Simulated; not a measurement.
Species: Pm X. Configuration: [Kr] 4d10 4f(5/2: 1, 7/2: 0) 5s2 5p(1/2: 2, 3/2: 1) (not the ground configuration). All-electron calculation, Dirac Kohn-Sham, PBE, spin-unpolarised, spherical densities, finite nucleus; Fermi nuclear charge, rms radius 4.962 fm. Program: a radial shooting solver on a logarithmic mesh with Libxc functionals.

Normalised radial functions P(r) = r R(r) (large component), r in bohr:

```
   r/bohr * 5p3/2 (the largest magnitude, 1.03, reaches the edge; | marks zero)
 0.003205                             *
 0.003672                             *
 0.004207                             *
 0.004819                             *
 0.005521                             *
 0.006326                             |*
 0.007247                             |*
 0.008303                             |*
 0.009513                             |*
   0.0109                             |*
  0.01249                             | *
  0.01431                             | *
  0.01639                             |  *
  0.01878                             |  *
  0.02151                             |   *
  0.02465                             |   *
  0.02824                             |    *
  0.03235                             |     *
  0.03706                             |     *
  0.04246                             |      *
  0.04865                             |      *
  0.05574                             |      *
  0.06335                             |      *
  0.07258                             |    *
  0.08315                             |   *
  0.09526                             |*
   0.1091                            *|
    0.125                         *   |
   0.1433                      *      |
   0.1641                    *        |
    0.188                   *         |
   0.2154                   *         |
   0.2468                      *      |
   0.2828                           * |
    0.324                             |  *
   0.3712                             |        *
   0.4252                             |             *
   0.4872                             |              *
   0.5582                             |             *
   0.6395                             |       *
   0.7326                             *
   0.8394                    *        |
   0.9616           *                 |
    1.102     *                       |
    1.262  *                          |
    1.446   *                         |
    1.657       *                     |
    1.898             *               |
    2.175                  *          |
    2.491                       *     |
    2.854                          *  |
     3.27                            *|
    3.747                             *
    4.293                             *
```

5p3/2: eigenvalue -141.44 eV, 3 radial nodes at r = 0.102, 0.299, 0.737 bohr, <r> = 1.38 bohr, 90 % of the charge inside 1.94 bohr.

The run behind this took 0.1 s (wall time) on one thread (processor not recorded).
